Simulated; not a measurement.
Reactions of C$_{2}$H$_{7}$FOSi (`OCC(F)[SiH3]`).

Program: an electronic-structure code. Geometries: PBE0-D4/def2-TZVP. ΔE: electronic, gas phase. CBS: MP2 limit from def2 TZ/QZ plus the TZ coupled-cluster correction, frozen cores. This one scheme is used for every species, atoms too. Functionals use def2-TZVPP. No spin–orbit coupling; open shells (•) take unrestricted orbitals. Spin–orbit coupling would lower the free atoms: a little for C, F, O, Si. For Ga outer-core shells are correlated without core-valence functions, so the limit isn't a true one: a few kJ/mol of doubt a bond, and 10 to 20 or more in all where bonds break to atoms. Scalar relativity is left out up to krypton. Each species was taken in one conformer, which may not be the lowest.

```json
{"reaction": "`OCC(F)[SiH3]` + `N#[C][GaH][Cl]` → `[SiH3][GaH][Cl]` + `N#CC(F)CO`", "ωB97M-V (kJ/mol)": "25", "PBE-D4 (kJ/mol)": "4", "CCSD(T)/CBS(def2) (kJ/mol)": "25"}
{"reaction": "`OCC(F)[SiH3]` → `C[SiH](O)CF`", "ωB97M-V (kJ/mol)": "-209", "PBE-D4 (kJ/mol)": "-198", "CCSD(T)/CBS(def2) (kJ/mol)": "-212"}
{"reaction": "`OCC(F)[SiH3]` + `NC=O` → `O=CNC(F)[SiH3]` + CH₃OH", "ωB97M-V (kJ/mol)": "28", "PBE-D4 (kJ/mol)": "24", "CCSD(T)/CBS(def2) (kJ/mol)": "26"}
{"reaction": "`OCC(F)[SiH3]` + H₂ → `CC(F)[SiH3]` + H₂O", "ωB97M-V (kJ/mol)": "-97", "PBE-D4 (kJ/mol)": "-95", "CCSD(T)/CBS(def2) (kJ/mol)": "-104"}
{"reaction": "`OCC(F)[SiH3]` + NH₃ → `NC(F)CO` + SiH₄", "ωB97M-V (kJ/mol)": "-2", "PBE-D4 (kJ/mol)": "-1", "CCSD(T)/CBS(def2) (kJ/mol)": "2"}
{"reaction": "`OCC(F)[SiH3]` + `O=CO` → `O=COC(F)[SiH3]` + CH₃OH", "ωB97M-V (kJ/mol)": "51", "PBE-D4 (kJ/mol)": "50", "CCSD(T)/CBS(def2) (kJ/mol)": "50"}
{"reaction": "`OCC(F)[SiH3]` + `N#CO[SiH3]` → disiloxane + `N#CC(F)CO`", "ωB97M-V (kJ/mol)": "-176", "PBE-D4 (kJ/mol)": "-152", "CCSD(T)/CBS(def2) (kJ/mol)": "-184"}
{"reaction": "`OCC(F)[SiH3]` → `COC[SiH2]F`", "ωB97M-V (kJ/mol)": "-153", "PBE-D4 (kJ/mol)": "-145", "CCSD(T)/CBS(def2) (kJ/mol)": "-158"}
{"reaction": "`OCC(F)[SiH3]` → `C[SiH](F)CO`", "ωB97M-V (kJ/mol)": "-251", "PBE-D4 (kJ/mol)": "-240", "CCSD(T)/CBS(def2) (kJ/mol)": "-256"}
{"reaction": "`OCC(F)[SiH3]` → 2 C• + F• + 7 H• + O• + Si•", "ωB97M-V (kJ/mol)": "4295", "PBE-D4 (kJ/mol)": "4351", "CCSD(T)/CBS(def2) (kJ/mol)": "4287"}
```

Largest T1 diagnostic: 0.016, for `O=CO`.

Wall-clock times of runs on species here (2 to 12 atoms): PBE-D4/def2-TZVPP single point (20 runs), 0.1 to 4.2 s each on 2 to 4 threads; PBE0-D4/def2-TZVPP single point (20 runs), 0.05 to 5 s each on 2 to 4 threads; B97M-V/def2-TZVPP single point (14 runs), 0.15 to 15 s each on 2 to 4 threads; PBE0-D4/def2-TZVP relaxation (20 runs), 0.15 to 60 s each on 2 to 4 threads; CCSD(T)/def2-TZVPP single point (20 runs), 0.1 s to 7.9 min each on 2 to 4 threads, plus one NVIDIA H100 GPU for 2 of the runs; PBE0-D4/def2-TZVP vibrational analysis (14 runs), 0.15 s to 3.2 min each on 2 to 4 threads. They ran on various AMD EPYC, Arm Neoverse and Intel Xeon processors (where recorded). Some hosts and some GPUs were shared with other jobs. The program was a development build.
